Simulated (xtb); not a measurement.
Intended: C$_{2}$H$_{2}$N$_{3}$ (SMILES C1=NC=N[N]1), doublet, at a GFN2-xTB geometry, atoms displaced at random by about 0.06 Å a coordinate, GFN2-xTB (xtb).

Input for xtb:
```
$ xtb mol.xyz --gfn 2 --chrg 0 --uhf 1 --ohess --alpb thhf --json

# file mol.xyz
7

C      0.93053392     0.29739343    -0.17927461
N      0.07408935     1.09680878     0.02740022
C     -1.16629664     0.43623542     0.19257491
N     -0.66036187    -0.86511772    -0.03000888
N      0.58341274    -1.02147529    -0.25378639
H      2.09146365     0.56133833    -0.36464861
H     -1.95720414     0.75582550     0.39269103
```

The log (banner, timings and long lists left out):

```
   ID    Z sym.   atoms
    1    6 C      1, 3
    2    7 N      2, 4, 5
    3    1 H      6, 7

           -------------------------------------------------
          |                Calculation Setup                |
           -------------------------------------------------

########################################################################
[ERROR] Program stopped due to fatal error
-2- Could not setup defaults
-1- solv_model_loadInternalParam: solvent: 'thhf' is not parametrized
########################################################################
```

Question: Why isn't this the intended calculation, and what should change?

Answer: The solvent name is misspelt. The program stops before any SCF cycle: `-1- solv_model_loadInternalParam: solvent: 'thhf' is not parametrized`. Mend: a solvent from the ALPB list, or none as in the mended run.
```diff
-$ xtb mol.xyz --gfn 2 --chrg 0 --uhf 1 --ohess --alpb thhf --json
+$ xtb mol.xyz --gfn 2 --chrg 0 --uhf 1 --ohess --json
```
The mended run converges to -13.97294 Eh.
